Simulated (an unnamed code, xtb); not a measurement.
# CH5FOSn: which of two structures lies lower

We compare X, a singlet given by its coordinates, with Y, a singlet given by its coordinates. Both are isolated molecules in the gas phase, relaxed with B3LYP-D3(BJ)/def2-SVP.

X (Å):

```xyz
9

C    -1.2332   -0.1890   -0.5952
F     1.0384   -0.2710   -3.2845
O     0.1245   -0.4127   -0.9647
Sn    1.5207    1.2324   -1.9909
H    -1.7672    0.4076   -1.3535
H    -1.2369    0.3610    0.3559
H    -1.7505   -1.1507   -0.4453
H     0.1793   -0.8187   -1.8650
H    -0.0087    2.1512   -2.3038
```

Close contacts (Å): C1–O3 1.42, F2–Sn4 2.04, O3–Sn4 2.39, C1–H5 1.10, C1–H6 1.10, C1–H7 1.10, O3–H8 0.99, Sn4–H8 2.45, Sn4–H9 1.81.

Y (Å):

```yaml
atoms:
  - { symbol: C, position_ang: [-0.0843, -1.5515, -0.5893] }
  - { symbol: F, position_ang: [-1.1267, 1.1741, -1.5856] }
  - { symbol: O, position_ang: [-1.4243, 0.9006, 0.8935] }
  - { symbol: Sn, position_ang: [-2.0398, -0.5497, -0.9678] }
  - { symbol: H, position_ang: [0.7125, -0.7908, -0.6239] }
  - { symbol: H, position_ang: [-0.0732, -2.0575, 0.3919] }
  - { symbol: H, position_ang: [0.1272, -2.3114, -1.3600] }
  - { symbol: H, position_ang: [-0.6217, 0.5836, 1.3353] }
  - { symbol: H, position_ang: [-1.1010, 1.4426, 0.1285] }
```

Close contacts (Å): C1–Sn4 2.23, F2–Sn4 2.05, O3–Sn4 2.44, C1–H5 1.10, C1–H6 1.10, C1–H7 1.10, O3–H8 0.97, O3–H9 0.99, Sn4–H9 2.46.

Which of the two would you expect CCSD(T)/def2-SVP + ΔMP2/def2-TZVPP electronic energies to favour?

Structure Y; the calculation gives E(Y) − E(X) = −19.7 kcal/mol.

Level by level:

| level | geometry | E(Y) − E(X) (kcal/mol) | departure from the last row (kcal/mol) | job, with rough time for the two |
| --- | --- | --- | --- | --- |
| B3LYP-D3(BJ)/def2-SVP | B3LYP-D3(BJ)/def2-SVP | −14.4 | +5.3 | optimisation, 5.3 min |
| HF/def2-SVP | B3LYP-D3(BJ)/def2-SVP | −12.0 | +7.7 | part of the CCSD(T) run |
| MP2/def2-SVP | B3LYP-D3(BJ)/def2-SVP | −17.6 | +2.1 | part of the CCSD(T) run |
| CCSD(T)/def2-SVP | B3LYP-D3(BJ)/def2-SVP | −15.2 | +4.5 | single point |
| CCSD(T)/def2-SVP + ΔMP2/def2-TZVPP | B3LYP-D3(BJ)/def2-SVP | −19.7 |  | single point, 2.1 min |

None of the levels shown reverses the order. The largest departure from CCSD(T)/def2-SVP + ΔMP2/def2-TZVPP is that of HF/def2-SVP, 7.7 kcal/mol. Levels run at GFN2-xTB geometries aren't shown. The last row adds to CCSD(T) the change of the MP2 difference between the two basis sets, here −4.5 kcal/mol, a large step that makes the value less sure.

With harmonic frequencies from B3LYP-D3(BJ)/def2-SVP (ideal gas, rigid rotor, one conformer each, 298.15 K, 1 atm): the zero-point term adds +0.2 kcal/mol; ΔH is −19.1 and ΔG −19.7 kcal/mol.

The correlated steps freeze 7 core orbitals; the filled d shell of Sn is correlated, in a basis made for valence electrons. Atoms past krypton carry core potentials in the def2 sets and no spin–orbit term is included. Programs: unnamed code; the last row on 1 thread of AMD EPYC (Zen 3) on a shared host.

Time and hardware: 14 timed runs behind this (inputs of 9 atoms) needed 0.59 s to 8.6 min of wall time each (median 25 s), on one thread of AMD EPYC (Zen 3). The machines were shared, and the unnamed code was a development build.
